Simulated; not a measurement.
Coupled-cluster diagnostics for the cluster B₈N⁺.

Geometry of the singlet (PBE0-D4/def2-SVP):

```xyz
9

N    -0.295   -1.047   -1.162
B    -2.085    0.497   -0.017
B    -1.151    1.213    0.956
B     1.023   -1.248   -1.027
B     1.628    0.480    0.916
B     0.014    0.038    0.044
B     2.055   -0.595   -0.081
B     0.347    1.234    1.356
B    -1.535   -0.572   -0.987
```

Correlated methods freeze 9 core orbitals. Another isomer (singlet) lies 0.52 eV lower at PBE0-D4/def2-TZVP; other spin states weren't run for this one.

(1) Estimate the CCSD(T) correlation energy, the shares of MP2 and (T), T1 and the reference's ⟨S²⟩ for: charge 1, singlet, own geometry in def2-TZVPP; and the rough time on 4 threads of Arm Neoverse V2 on a shared host.

Results:

(1) 
```csv
state,basis,correlation (eV),MP2 share (%),(T) share (%),T1,⟨S²⟩ (pure),wall time,remarks
"charge 1, singlet, own geometry",def2-TZVPP,-27.474,93.4,7.8,0.023,0.00 (0.00),13 min,"large T1 (0.023), restricted SCF unstable"
```
Customary marks for T1 are 0.02 (closed shells), 0.045 (open shells) and about 0.05 (3d metals). T1 exceeds 0.02 in 1 of 1 rows and 0.045 in 0; the higher it lies, the less the single-reference result can be trusted.
